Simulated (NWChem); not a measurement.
```tsv
	SMILES	formula	geometry optimised at
A	B(N)F	BNH3F	PBE0/def2-SVP
B	[F][GaH][NH2]	GaNH3F	PBE0/def2-SVP
C	C=C(C)Br	C3H5Br	PBE0/def2-SVP
D	ClC(Cl)C	C2H4Cl2	PBE0/def2-SVP
```

Q: Rank by lowest singlet excitation energy, lowest first, as NWChem gives it at PBE0/def2-SVPD, TDA. Flexible species stand in one conformer each, which need not be the lowest.

A: C (5.73 eV), B (6.22 eV), D (6.97 eV), A (7.72 eV)
